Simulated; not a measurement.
Values are calculated unless marked as measured or tabulated.
All-electron atom: the iridium ion Ir+ in [Xe] 4f14 5d7 6s0.75 7s0.25 (fractional occupations, a model configuration). Code: a radial shooting solver on a logarithmic mesh with Libxc functionals. Model: scalar-relativistic Kohn-Sham, PBE, spin-polarised, spherical densities, point nucleus; open shells are filled with parallel spins first (spin-orbit coupling, left out, can overturn this in heavy ions).

Radial electron density D(r) = 4 pi r^2 rho(r):

```
   r/bohr * D(r) (the largest magnitude, 143, reaches the edge; | marks zero)
 0.001757 |       *
 0.002062 |         *
 0.002439 |           *
 0.002885 |              *
 0.003385 |                 *
 0.004005 |                     *
   0.0047 |                         *
 0.005559 |                             *
 0.006576 |                                 *
 0.007717 |                                    *
 0.009129 |                                      *
   0.0108 |                                        *
  0.01267 |                                        *
  0.01499 |                                       *
  0.01759 |                                     *
  0.02081 |                                   *
  0.02462 |                                   *
  0.02889 |                                      *
  0.03417 |                                           *
   0.0401 |                                                *
  0.04744 |                                                     *
  0.05612 |                                                      *
  0.06586 |                                                   *
   0.0779 |                                              *
  0.09216 |                                          *
   0.1081 |                                           *
   0.1279 |                                               *
   0.1501 |                                                  *
   0.1776 |                                              *
   0.2101 |                                    *
   0.2465 |                            *
   0.2916 |                          *
    0.345 |                              *
   0.4048 |                               *
   0.4789 |                           *
    0.562 |                   *
   0.6648 |            *
   0.7864 |        *
   0.9229 |       *
    1.092 |     *
    1.281 |    *
    1.515 |  *
    1.793 | *
    2.104 |*
    2.489 |*
    2.944 *
    3.455 *
    4.087 *
    4.796 *
    5.673 *
    6.711 *
    7.875 *
    9.316 *
    11.02 *
    12.93 *
     15.3 *
```

D(r) has 4 maxima, at r = 0.0117, 0.0539, 0.149, 0.392 bohr, and minima at 0.0225, 0.0967, 0.278 bohr, inside which lie 1.89, 11.06, 30.02 electrons.

Timing: the calculation behind this took 0.49 s of wall time on one thread (processor not recorded).
